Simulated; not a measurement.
Computed with an electronic-structure code on PBE0-D4/def2-TZVP structures; ΔE is electronic, products minus reactants. CCSD(T)/CBS adds triple-zeta CCSD(T) − MP2 to the extrapolated MP2 energy (def2 sets, frozen cores). This one scheme is used for every species. Functionals use def2-TZVPP. HSE06 is defined as in plane-wave codes. Each species was taken in one conformer, which may not be the lowest.

Consider the ligand exchange at a B–O bond: `OB1CS1` + NH₃ → `NB1CS1` + H₂O.

`OB1CS1`:

```xyz
7

O    -1.543    0.925   -0.305
B    -0.590   -0.009   -0.183
C     0.850   -0.359    0.196
S    -0.300   -1.724   -0.408
H    -1.250    1.805   -0.054
H     1.154   -0.475    1.232
H     1.680   -0.162   -0.478
```

NH₃:

Cartesian coordinates in Å:
```
N 0.206 -0.050 -0.185
H 0.100 -0.812 0.473
H 0.381 0.788 0.356
H -0.688 0.074 -0.644
```

`NB1CS1`:

```xyz
8

N    -1.095   -0.970    0.372
B     0.021   -0.303   -0.090
C     0.777    1.023   -0.178
S     1.530   -0.482   -0.995
H    -1.253   -1.949    0.210
H    -1.817   -0.514    0.901
H     0.480    1.797   -0.881
H     1.357    1.398    0.661
```

H₂O:

```xyz
3

O     0.127    0.347   -0.123
H    -0.624   -0.150   -0.453
H     0.497   -0.197    0.576
```

Problem. Is it downhill or uphill in electronic energy at CCSD(T)/CBS, and by how much? (Estimate.)

Solution. Computed: Nearly level: ΔE = -0.5 kJ/mol.

Problem. What do these levels give: BLYP-D4, B97M-V, PBE0-D4, BLYP, r2SCAN0, HSE06, BHLYP, LC-ωPBE, CCSD(T)/def2-TZVPP, HF/CBS(def2), MP2/CBS(def2), CCSD/CBS(def2)? (An estimate is asked.)

Solution. The calculation gave: BLYP-D4 3.2, B97M-V 8.4, PBE0-D4 -1.0, BLYP 6.3, r2SCAN0 1.5, HSE06 0.3, BHLYP 3.1, LC-ωPBE -0.8, CCSD(T)/def2-TZVPP 2.8, HF/CBS(def2) 5.7, MP2/CBS(def2) -3.0, CCSD/CBS(def2) -0.7 kJ/mol.

Largest T1 diagnostic among the species: 0.014.

From BLYP to BHLYP (50 % exact exchange), in def2-TZVPP and without D4, ΔE moves by −3.2 kJ/mol. At CCSD(T), def2-SVP lies +10.6 kJ/mol from the extrapolated value and def2-TZVPP +3.3 kJ/mol. Leaving LDA and LC-ωPBE aside and taking each functional with its dispersion term where it has one, the values spread over 9.4 kJ/mol, from PBE0-D4 to B97M-V. LDA lies −4.1 kJ/mol from PBE without D4.

Wall times of runs on species here (3 to 8 atoms): CCSD(T)/def2-SVP single point (4 runs), 0.15 to 2.3 s each; BLYP-D4/def2-TZVPP single point (4 runs), 0.2 to 2.5 s each; LC-wPBE/def2-TZVPP single point (3 runs), 0.75 to 2.8 s each; B97M-V/def2-TZVPP single point (4 runs), 0.55 to 10 s each; CCSD(T)/def2-TZVPP single point (4 runs), 0.3 to 57 s each; PBE0-D4/def2-TZVP vibrational analysis (4 runs), 0.8 s to 1.7 min each. They ran on 2 threads of AMD EPYC 7R13 or Arm Neoverse V1 (where recorded). Some hosts were shared, so the times are rough. The program was a development build.
